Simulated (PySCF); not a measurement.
**C₆ coefficients of unlike pairs at PBE**

Calculated with PySCF 2.14 from the dipole response of each species, C₆(A,B) = (3/π) ∫ α_A(iu) α_B(iu) du, in atomic units, from isotropic polarisabilities. For ions this is the dispersion term alone; charge-induced terms of lower order in 1/R come first.

| species | configuration | basis | relativity | α (bohr³) | C₆ (like pair) |
| --- | --- | --- | --- | --- | --- |
| Rn | [Rn] (1S) | aug-cc-pwCVTZ-DK3 (11s10p8d5f1g) | spin-free X2C | 35.29 | 438.8 |
| Ag⁺ | [Kr] 4d10 (1S) | def2-QZVPPD with the def2 core potential (28 electrons) (7s5p4d4f2g) | core potential | 10.74 | 64.31 |
| At | [Xe] 4f14 5d10 6s2 6p5 (2P) | aug-cc-pVQZ-PP with ECP60MDF (7s7p5d3f2g) | core potential | 41.92 | 518.3 |
| Sc²⁺ | [Ar] 3d1 (2D) | aug-cc-pVTZ with one added diffuse shell each of s, p, d, f, g type (9s8p6d4f3g) | none | 5.118 | 14.77 |

Q: Estimate C₆ for At with Rn.

A: The integral gives 475.6. The combination rule 2 C_A C_B / (C_A α_B/α_A + C_B α_A/α_B) gives 475.1 and the geometric mean 476.9.

No spin-orbit coupling is included.

The other pairs:

```csv
pair,C₆
"Sc²⁺, Ag⁺",30.78
"At, Ag⁺",174.1
"Sc²⁺, Rn",77.30
"Ag⁺, Rn",163.2
"Sc²⁺, At",82.30
```
